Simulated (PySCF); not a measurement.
# Gd(CH3)3: from a saddle point downhill

PySCF 2.14.0, RKS PBE0, Gd lcecp-1-SVP with ECP53, C def2-SVP, H def2-SVP; non-relativistic Hamiltonian with scalar-relativistic core potentials where named; density fitting; no spin-orbit coupling. Relaxed within the symmetry of its start, the geometry (C3h) is

```xyz
13

Gd    0.0000    0.0000    0.0000
C     2.4141   -0.0162    0.0000
H     2.8407    0.5123   -0.8779
H     2.8407    0.5123    0.8779
H     2.8757   -1.0233    0.0000
C    -1.1930    2.0988    0.0000
H    -1.8640    2.2039   -0.8779
H    -1.8640    2.2039    0.8779
H    -0.5517    3.0021    0.0000
C    -1.2211   -2.0825    0.0000
H    -0.9767   -2.7162   -0.8779
H    -0.9767   -2.7162    0.8779
H    -2.3240   -1.9788    0.0000
```

and its lowest harmonic modes are -83, -43, -43, -37, 98, 98 cm⁻¹ (negative: unstable). It was moved along the lowest mode and relaxed again, within the group C3 that the move left.

Problem. Where does it end, and how much lower?

Solution. In C3, 0.146 eV lower, after 16 steps:
```xyz
13

Gd    0.0000    0.0000   -0.8428
C     2.2160    0.0014    0.0405
H     3.0055    0.3069   -0.6750
H     2.2893    0.7023    0.8948
H     2.5075   -0.9952    0.4246
C    -1.1092    1.9184    0.0405
H    -1.7686    2.4493   -0.6750
H    -1.7529    1.6314    0.8948
H    -0.3919    2.6691    0.4246
C    -1.1068   -1.9198    0.0405
H    -1.2369   -2.7563   -0.6750
H    -0.5364   -2.3337    0.8948
H    -2.1156   -1.6740    0.4246
```

Problem. How do the contacts change?

Solution. 
```csv
contact,saddle (Å),end (Å)
Gd1–C2 (CH3),2.414,2.386
Gd1–C6 (CH3),2.414,2.386
Gd1–C10 (CH3),2.414,2.386
```


Problem. Is the end a minimum?

Solution. Yes, as far as the noise of the softest modes lets one tell (those above −25 cm⁻¹ count as noise); lowest modes 28, 29, 29, 82, 106, 106 cm⁻¹.

An lcecp potential fixes the number of 4f electrons, so in runs with it no electron can move into or out of that shell.

State: singlet in the valence, with the 4f electrons in the core potential.

Cost: 4 timed runs behind this (inputs of 13 atoms) took 39 s to 2 min of wall time each, on 2 threads of Intel Xeon 6975P-C (Granite Rapids). The hosts were shared, so the times are rough.
